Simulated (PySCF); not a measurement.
Steps of a relaxation of [Ra(OH)3(NH3)]−

[Ra(OH)3(NH3)]− (singlet). PySCF 2.14.0, RKS PBE0, Ra CRENBL with ECP78, O def2-SVP, H def2-SVP, N def2-SVP; non-relativistic Hamiltonian with scalar-relativistic core potentials where named; density fitting; no spin-orbit coupling. Origin of the start: template. Columns: position (Å) and force (eV/Å). Energies are counted from the last step; some of the 36 steps are shown. Forces carry noise of the integration grid, about 0.01 to 0.03 eV/Å.

Run from Python with OMP_NUM_THREADS=2. Where DIIS fails, smearing, a level shift and second-order steps follow.
It took 6.2 min on 2 threads of Intel(R) Xeon(R) Platinum 8259CL CPU @ 2.50GHz (Skylake/Cascade Lake), on a shared host, from the converged density of the start.

```xyz
11
step 0  E = 0.273 eV
Ra    0.0141   -0.0132    0.0115     0.75   -0.68    0.61
O     1.4519    1.4246    1.4493    -0.01    0.20    0.15
H     1.9715    1.6968    2.2164    -0.15   -0.09   -0.24
O    -1.4237   -1.4510    1.4493    -0.35    0.10    0.12
H    -1.9433   -1.7232    2.2164     0.21    0.03   -0.21
O     1.4519   -1.4510   -1.4263     0.02   -0.13   -0.21
H     1.9715   -2.2181   -1.6985    -0.15    0.24    0.09
N    -1.6544    1.6553   -1.6570    -0.40    0.39   -0.39
H    -2.2676    2.2685   -1.1200     0.01   -0.01    0.05
H    -1.1174    2.2685   -2.2702     0.05   -0.01    0.01
H    -2.2676    1.1183   -2.2702     0.01   -0.05    0.01
```

```xyz
11
step 12  E = 0.030 eV
Ra    0.3090   -0.3139    0.2715    -0.13    0.04   -0.01
O     1.4204    1.5612    1.4613    -0.05   -0.06   -0.10
H     1.7446    2.2146    2.0790     0.09    0.18    0.13
O    -1.6758   -1.2972    1.4188    -0.02   -0.05    0.07
H    -2.3131   -1.6051    2.0684    -0.02    0.01   -0.04
O     1.4249   -1.5101   -1.6027     0.22   -0.30   -0.35
H     1.8539   -2.0874   -2.2499    -0.17    0.25    0.22
N    -1.4670    1.4848   -1.4841    -0.03    0.05   -0.03
H    -2.0332    2.0870   -0.8871     0.04   -0.04    0.04
H    -0.9599    2.0977   -2.1214     0.03   -0.03    0.04
H    -2.1173    0.9439   -2.0530     0.03   -0.04    0.04
```

```xyz
11
step 23  E = 0.003 eV
Ra    0.3224   -0.3762    0.3745    -0.02    0.00   -0.04
O     1.3798    1.6234    1.4171     0.04    0.06    0.07
H     1.7736    2.3895    1.8429    -0.02   -0.04   -0.03
O    -1.7749   -1.2894    1.3898    -0.03   -0.03    0.06
H    -2.5292   -1.5784    1.9108     0.03    0.02   -0.06
O     1.3985   -1.4594   -1.6051    -0.01   -0.02    0.01
H     1.7627   -1.9030   -2.3744     0.01    0.00   -0.01
N    -1.3679    1.3804   -1.3677    -0.02    0.01    0.00
H    -1.9266    1.9762   -0.7593     0.00    0.00    0.00
H    -0.8417    1.9846   -1.9957     0.01   -0.01    0.01
H    -2.0103    0.8278   -1.9321     0.01    0.00    0.00
```

Problem. Where does the relaxation end?

Solution. It converges at step 35 in C1:
```xyz
11
step 35  E = 0
Ra    0.3114   -0.3626    0.4047
O     1.4022    1.6281    1.4451
H     1.8348    2.4059    1.8047
O    -1.7718   -1.2978    1.4242
H    -2.5615   -1.6380    1.8520
O     1.3570   -1.4557   -1.5853
H     1.7529   -1.8464   -2.3676
N    -1.3719    1.3811   -1.3614
H    -1.9373    2.0127   -0.7974
H    -0.8241    1.9449   -2.0080
H    -2.0054    0.8033   -1.9102
```

Problem. How did the contacts change?

Solution. 
```tsv
contact	start (Å)	end (Å)
Ra1–O2 (OH)	2.490	2.497
Ra1–O4 (OH)	2.490	2.501
Ra1–O6 (OH)	2.490	2.500
Ra1–N8 (NH3)	2.890	2.999
```


No frequency check is given that shows the relaxed geometry to be a minimum.
